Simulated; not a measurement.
Computed with an electronic-structure code on PBE0-D4/def2-TZVP structures; ΔE is electronic, products minus reactants. CCSD(T)/CBS is the MP2 limit (def2-TZVPP, def2-QZVPP) plus CCSD(T) − MP2 in def2-TZVPP, frozen cores. DFT in def2-TZVPP. For Ge outer-core shells are correlated without core-valence functions, which leaves a few kJ/mol of doubt a bond. Scalar relativity is left out up to krypton. Each species was taken in one conformer, which may not be the lowest.

Reaction (substitution at a C–Ge bond): `[CH3][GeH]([CH3])[CH3]` + `NC(=O)[SiH2]Cl` → `CNC(=O)[SiH2]Cl` + `[CH3][GeH2][CH3]`

| level | ΔE (kJ/mol) |
| --- | --- |
| PBE-D4 | 46.1 |
| HF/def2-TZVPP | 45.8 |
| MP2/def2-TZVPP | 56.1 |
| CCSD(T)/def2-TZVPP | 51.7 |
| MP2/def2-QZVPP | 55.4 |
| SCS-MP2/def2-QZVPP | 51.6 |
| HF/CBS(def2) | 44.8 |
| MP2/CBS(def2) | 55.4 |

Q: What does CCSD(T)/CBS give? (An estimate is asked.)

A: Computed: +51.1 kJ/mol. The listed levels differ from it by -5.0, -5.3, 5.0, 0.6, 4.3, 0.5, -6.3, 4.3 kJ/mol.

Largest T1 diagnostic among the species: 0.015.

In def2-TZVPP, CCSD(T) changes the Hartree–Fock value by +5.9 kJ/mol (the triples alone add −0.5 kJ/mol) and MP2 changes it by +10.2 kJ/mol.

CCSD(T)/CBS has its own doubt, a few kJ/mol and more with outer-core shells, so smaller differences from it don't rank the levels.

Wall times of runs on species here: PBE0-D4/def2-TZVP vibrational analysis (2 runs), 2.5 to 4.2 min each. They ran on 2 to 4 threads of Intel Xeon Platinum 8488C (where recorded). Some shared hosts; development build.
